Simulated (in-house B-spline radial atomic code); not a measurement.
**RPA and G0W0 on wB97X: Og3+**

Configuration [Rn] 5f14 6d10 7s2 7p3, highest spin, mean-field start wB97X. Computed with a B-spline radial code for spherical atoms: all electrons, scalar-relativistic (spin-free one-electron X2C), finite nucleus, each spin shell either full or empty, empty states to l = 9 with an (l + 1/2)⁻⁴ tail; G0W0 by contour deformation at full frequency.

The configuration is carried over from the isoelectronic series.

Without the two-electron picture change, the correlation of inner shells comes somewhat too large for so heavy an element.

Spin-orbit coupling, left out, splits p levels strongly here.

Command:
```bash
python run_gw.py task.json out
```
Settings (radii: box in bohr, nucleus in fm):
```
Z                        118
electrons                115
configuration            [Rn] 5f14 6d10 7s2 7p3
hamiltonian              x2c
method                   wb97x
lmax                     9
rms_radius               6.13519
spin_polarised           True
box_radius               14.14
intervals                67
```

Time taken, with all properties: 28 s on 1 thread of Arm Neoverse V1 (shared host).

Energies (hartree):

```
                                     term         value
                         mean-field total  -54328.76406
Hartree-Fock functional on these orbitals  -54305.22500
                      direct second order       -12.664
                    second-order exchange        3.0324
                         SOSEX correction        2.8999
```

Task: What is the RPA correlation energy, and what remains with SOSEX?

Result: RPA gives -11.303 hartree (-2.67 eV per electron); RPA + SOSEX gives -8.4028, and the second-order doubles -9.6313 hartree (no singles). RPA lacks exchange-type terms and so overcorrelates at short range.

Quasi-particle levels (eV):

```json
{"level": "7p up", "occupied": "yes", "mean field": "-36.54", "Σx - vxc": "-1.10", "Σc": "?", "QP weight": "?", "G0W0": "?"}
{"level": "7s down", "occupied": "yes", "mean field": "-57.85", "Σx - vxc": "-0.21", "Σc": "-1.83", "QP weight": "0.957", "G0W0": "-59.89"}
{"level": "6d down", "occupied": "yes", "mean field": "-68.54", "Σx - vxc": "-3.26", "Σc": "-0.03", "QP weight": "0.941", "G0W0": "-71.83"}
{"level": "7p down", "occupied": "no", "mean field": "-27.571", "Σx - vxc": "2.99", "Σc": "-2.17", "QP weight": "0.963", "G0W0": "-26.753"}
```

G0W0 = mean field + (Σx - vxc) + Σc, with Σc (partial-wave tail included) taken at the quasi-particle energy. Only the outer levels were computed. Levels of low weight are left out.

Task: Where does G0W0 put 7p up?

Result: At -38.44 eV, with Σc = -0.80 eV and a quasi-particle weight of 0.965.
